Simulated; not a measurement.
Results of a calculation; reference values are marked as such.
Problem. The mean radii <r> (bohr) of the occupied orbitals of an atom or ion are listed with their occupations. Level of theory: non-relativistic Kohn-Sham, TPSS, spin-polarised, spherical densities, point nucleus; meta-GGA in the generalised Kohn-Sham scheme (a radial shooting solver on a logarithmic mesh with Libxc functionals).

orbital  occ.      <r>
1s down     1  0.01558
1s up       1  0.01558
2s up       1  0.06507
2s down     1  0.06507
2p up       3  0.05485
2p down     3  0.05485
3s up       1   0.1612
3s down     1   0.1612
3p up       3   0.1527
3p down     3   0.1527
3d up       5   0.1320
3d down     5   0.1320
4s up       1   0.3388
4s down     1   0.3388
4p up       3   0.3371
4p down     3   0.3370
4d up       5   0.3305
4d down     5   0.3304
4f up       7   0.3114
4f down     7   0.3112
5s up       1   0.6493
5s down     1   0.6489
5p up       3   0.6631
5p down     3   0.6629
5d up       3   0.6918

Name the element and its charge. Open shells, if any, are filled with parallel spins first.

Solution. Z = 97, berkelium, charge +26: Bk26+ in [Xe] 4f14 5d3. The 1s radius gives Z: for a bare nucleus <r> = 1.5/Z, 0.01546 bohr for Z = 97, and screening makes it slightly larger (0.01558 here). The occupations add up to 71, and the charge is Z minus that.

Time and hardware: the calculation behind this took 0.3 s (wall time) on one thread (processor not recorded).
